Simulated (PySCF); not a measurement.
C$_{3}$H$_{7}$Te, charge +1, singlet, geometry from GFN2-xTB (a state made from the parent by changing its charge) (all electrons, no relativity); HF/3-21G (PySCF).

This input is right and runs as meant.

Input for PySCF:
```python
from pyscf import gto, scf

mol = gto.M(
    atom='''
C    -0.48665333   -2.33017814    0.02235712
C     0.41657214   -1.17735179   -0.23540291
C     1.88001947   -1.44114463   -0.23598818
Te   -0.30076260    0.82466334    0.08262850
H    -0.29627009   -2.73208744    1.02075831
H    -0.27586069   -3.14732833   -0.67128856
H    -1.54200690   -2.06824028   -0.04607533
H     0.10517634   -0.63956608   -1.23740475
H     2.19109023   -1.79771803    0.74923880
H     2.12628261   -2.24497043   -0.93350581
H     2.47161389   -0.56053572   -0.48420097
''',
    basis='3-21g',
    charge=1,
    verbose=4,
)

mf = scf.RHF(mol)
mf.kernel()
mf.analyze()
```

It converges to -6699.39177 Eh.

Edit:
```diff
     atom='''
-C    -0.48665333   -2.33017814    0.02235712
+C    -0,48665333   -2.33017814    0.02235712
```

Q: Predict the outcome of the edited job.

A: A coordinate of atom 1 has a decimal comma. The run ends without an error, but with the wrong result: -6698.64800 Eh against -6699.39177 Eh for the correct input (466.7 kcal/mol). Signs: nuclear repulsion 230.89 Eh in place of 316.78 Eh.

Edit:
```diff
     basis='3-21g',
-    charge=1,
+    charge=2,
 )
```

Q: What does the program do after this edit?

A: The charge was typed as 2. The program stops before any SCF cycle: `RuntimeError: Electron number 75 and spin 0 are not consistent`.

Edit:
```diff
     atom='''
-C    -0.48665333   -2.33017814    0.02235712
+C    -0.48665333   -2.33017814
```

Q: Predict the outcome of the edited job.

A: The z coordinate of atom 1 was lost. The program stops before any SCF cycle: `ValueError: Zmatrix format error at L1 C     0.41657214   -1.17735179   -0.23540291`.

Edit:
```diff
 ''',
-    basis='3-21g',
+    basis='3-2g1',
     charge=1,
```

Q: What does the program do after this edit?

A: The basis name is misspelt as 3-2g1. The program stops before any SCF cycle: `pyscf.lib.exceptions.BasisNotFoundError: 3-2g1`.
